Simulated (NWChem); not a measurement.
```
                    SMILES         formula  geometry optimised at
-  -----------------------  --------------  ---------------------
A                   S[SiH]  SiH2S, singlet    PBE-D3(BJ)/def2-SVP
B  [F][Ge]([Cl])([Cl])[Cl]          GeCl3F          PBE0/def2-SVP
C          Cl[Si](Cl)(Cl)F          SiCl3F          PBE0/def2-SVP
D  [Cl][Hf]([Cl])([F])[Cl]          HfCl3F          PBE0/def2-SVP
```

Problem. Rank by lowest singlet excitation energy, lowest first, as NWChem gives it at PBE/def2-SVPD, TDA; def2 core potentials past Kr.

Solution. A (3.19 eV), B (5.20 eV), D (5.55 eV), C (6.68 eV)
